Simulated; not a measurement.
All-electron atom: Pu III in [Rn] 5f5 6d1 (not the ground configuration). All-electron calculation, Dirac Kohn-Sham, PBE, spin-unpolarised, spherical densities, point nucleus; open shells fill j = l - 1/2 first. Program: a radial shooting solver on a logarithmic mesh with Libxc functionals. Some entries of the table are withheld. Estimate them.

orbital  occ.  eigenvalue (eV)  <r> (bohr)  r(max) (bohr)
1s1/2       2        -122119.7     0.01320       0.007793
2s1/2       2        -23004.99     0.05462        0.04692
2p1/2       2        -22190.71     0.04412        0.03330
2p3/2       4        -17925.66     0.05464        0.04251
3s1/2       2        -5858.373      0.1424         0.1326
3p1/2       2        -5489.813         (1)         0.1226
3p3/2       4        -4501.412         (2)         0.1409
3d3/2       4        -3925.940      0.1313         0.1082
3d5/2       6        -3728.018      0.1369         0.1130
4s1/2       2        -1522.788      0.3089            (3)
4p1/2       2        -1355.965      0.3069         0.2907
4p3/2       4        -1095.464      0.3440         0.3258
4d3/2       4        -832.3136      0.3398         0.3132
4d5/2       6        -784.7781      0.3508         0.3232
4f5/2       6        -438.6159      0.3379         0.2735
4f7/2       8        -425.9970      0.3433         0.2779
5s1/2       2        -352.8610      0.6397         0.6093
5p1/2       2        -287.1459      0.6639         0.6258
5p3/2       4        -223.8863      0.7432         0.6979
5d3/2       4        -128.0751      0.8269         0.7500
5d5/2       6        -118.6536      0.8547         0.7733
6s1/2       2         -64.8259       1.408          1.291
6p1/2       2         -45.6549       1.570          1.406
6p3/2       4         -35.3197       1.806          1.603
5f5/2       5         -18.6049       1.311         0.9746
5f7/2       0         -17.5025       1.350         0.9941
6d3/2       1         -14.6920       2.622          2.154
6d5/2       0         -13.9495       2.737          2.250

Answer. 
(1) 3p1/2 <r> (bohr): 0.1336
(2) 3p3/2 <r> (bohr): 0.1525
(3) 4s1/2 r(max) (bohr): 0.2949

Time and hardware: the run behind this took 0.3 s of wall time on one thread (processor not recorded).
